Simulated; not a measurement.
Ideal-gas functions of H4OSeSi, SMILES `O[SiH2][SeH]` at 400 K and 1 bar, from a frequency run at PBE0-D4/def2-TZVP.

Molar mass 127.08 g/mol, point group C1 (symmetry number 1), electronic degeneracy 1, moments of inertia 28.476, 213.789, 231.324 u Å². Harmonic wavenumbers (cm⁻¹, unscaled): 130, 160, 257, 399, 496, 688, 757, 822, 887, 919, 948, 2227, 2271, 2449, 3919.

Use S(trans) = R[1.5 ln M + 2.5 ln T − 1.1517]; rotational temperatures θ = 24.2544 K / I; S(rot) = R[ln(√π/σ · √(T³/θAθBθC)) + 1.5]; for each mode x = 1.438777 ν̃/T, S = R[x/(eˣ − 1) − ln(1 − e⁻ˣ)] and H = RT x/(eˣ − 1); 1 cm⁻¹ = 0.0119627 kJ/mol; R = 8.31446 J/(mol·K).

By hand: the entropy, in J/(mol·K).

Translation 175.4. Rotation: θ = 0.8517, 0.1135, 0.1049 K, giving 111.0. Vibration, mode by mode: 14.71, 13.02, 9.26, 5.99, 4.52, 2.62, 2.16, 1.79, 1.49, 1.36, 1.25, 0.02, 0.02, 0.01, 0.00, in all 58.2. Electronic 0.0. Sum 344.6 J/(mol·K).

By hand: H − E and G − E in kJ/mol, counted from the electronic energy.

Zero-point energy ½ × 17329 × 0.0119627 = 103.7; thermal vibration 13.0; translation, rotation and pV give 4 RT = 13.3. H − E = 130.0 kJ/mol, and G − E = 130.0 − 400 × 344.6/1000 = -7.8 kJ/mol.

Vibration gives 17 % of the entropy, 14.7 J/(mol·K) of it from the mode under 150 cm⁻¹: soft modes count most, and the harmonic formula is weakest for them. The sum counts one conformer and one mirror image; others add a mixing term.

Wall times of runs on this molecule (7 atoms): PBE0-D4/def2-TZVP relaxation, 23 s; PBE0-D4/def2-TZVP vibrational analysis, 97 s. They ran on 2 threads of Arm Neoverse V1. The hosts were shared with other jobs. The program was a development build.
